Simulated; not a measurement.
One change: `I[SiH2]C1=NC1` becomes `[SeH]C1=NC1`.

PBE0-D4/def2-TZVP geometries, multiplicity 1. Each molecule was computed in one conformer, which needn't be the lowest.

Elements past krypton have def2 core potentials. Scalar relativity is left out up to krypton. Spin–orbit coupling is left out; it splits and shifts lone-pair levels of the heavy atoms by tenths of an eV.

```csv
property,`I[SiH2]C1=NC1`
HOMO–LUMO gap (PBE0/def2-TZVPP) / eV,6.06
size of the dipole moment (PBE/def2-TZVPP) / D,1.59
HOMO energy (PBE0/def2-TZVPP) / eV,-7.82
HOMO–LUMO gap (B3LYP/def2-TZVPP) / eV,5.63
HOMO energy (PBE/def2-TZVPP) / eV,-6.53
size of the dipole moment (ωB97M-V/def2-TZVPP) / D,1.67
```

(1) Give the same properties after the change, and the shifts. (An estimate is asked.)

Results:

(1) The calculation gave: 
```csv
property,`[SeH]C1=NC1`,shift
HOMO–LUMO gap (PBE0/def2-TZVPP) / eV,6.78,0.72
size of the dipole moment (PBE/def2-TZVPP) / D,2.70,1.11
HOMO energy (PBE0/def2-TZVPP) / eV,-7.34,0.48
HOMO–LUMO gap (B3LYP/def2-TZVPP) / eV,6.28,0.65
HOMO energy (PBE/def2-TZVPP) / eV,-6.22,0.31
size of the dipole moment (ωB97M-V/def2-TZVPP) / D,2.78,1.11
```

With PBE0 the HOMO rises by 0.48 eV and the LUMO rises by 1.20 eV, so the gap widens by about 0.72 eV. PBE moves the HOMO by 0.31 eV and ωB97M-V by 0.57 eV. Dipoles are sizes alone; their direction can turn.

B3LYP here is the variant with VWN-RPA as its local correlation; programs differ in this.

Positive LUMOs are unbound, so they and the gaps depend on the basis.

Wall-clock times of runs on species here (7 to 9 atoms): PBE0-D4/def2-TZVPP single point (2 runs), 3.3 to 3.7 s each on 2 to 4 threads; B97M-V/def2-TZVPP single point, 11 s on 2 threads; PBE0-D4/def2-TZVP relaxation (2 runs), 25 to 36 s each on 2 to 4 threads; PBE0-D4/def2-TZVP vibrational analysis, 1.9 min on 2 threads. The processor was Arm Neoverse V1. The hosts were shared, so the times are rough. The program was a development build.
